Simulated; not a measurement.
`C[SiH2][Al]1[CH2][SiH2]1` and `[GeH3][Al]1[CH2][SiH2]1` differ in one atom or group.

PBE0-D4/def2-TZVP geometries, multiplicity 1. Each molecule was computed in one conformer, which needn't be the lowest.

Scalar relativity is left out up to krypton.

```
                                        property  `C[SiH2][Al]1[CH2][SiH2]1`
             LUMO energy (B3LYP/def2-TZVPP) / eV                       -2.20
size of the dipole moment (B3LYP/def2-TZVPP) / D                        1.75
               HOMO energy (PBE/def2-TZVPP) / eV                       -4.86
         HOMO–LUMO gap (ωB97M-V/def2-TZVPP) / eV                        7.32
               LUMO energy (PBE/def2-TZVPP) / eV                       -2.79
           LUMO energy (ωB97M-V/def2-TZVPP) / eV                       -0.37
```

(1) What does the change do to each property? (Best estimate.)

Answers

(1) The program gave:
| property | `[GeH3][Al]1[CH2][SiH2]1` | shift |
| --- | --- | --- |
| LUMO energy (B3LYP/def2-TZVPP) / eV | -2.25 | -0.05 |
| size of the dipole moment (B3LYP/def2-TZVPP) / D | 0.97 | -0.78 |
| HOMO energy (PBE/def2-TZVPP) / eV | -5.03 | -0.17 |
| HOMO–LUMO gap (ωB97M-V/def2-TZVPP) / eV | 7.47 | 0.15 |
| LUMO energy (PBE/def2-TZVPP) / eV | -2.84 | -0.05 |
| LUMO energy (ωB97M-V/def2-TZVPP) / eV | -0.41 | -0.04 |

With PBE0 the HOMO falls by 0.17 eV and the LUMO falls by 0.05 eV, so the gap widens by about 0.12 eV. PBE moves the HOMO by -0.17 eV and ωB97M-V by -0.18 eV. Dipoles are sizes alone; their direction can turn.

B3LYP here is the variant with VWN-RPA as its local correlation; programs differ in this.

Wall-clock times of runs on species here (11 to 14 atoms): PBE0-D4/def2-TZVPP single point (2 runs), 4.5 to 7 s each; wB97M-V/def2-TZVPP single point (2 runs), 17 to 22 s each; PBE0-D4/def2-TZVP relaxation (2 runs), 26 to 66 s each. They ran on 4 threads of Arm Neoverse V1. The hosts were shared, and the program was a development build.
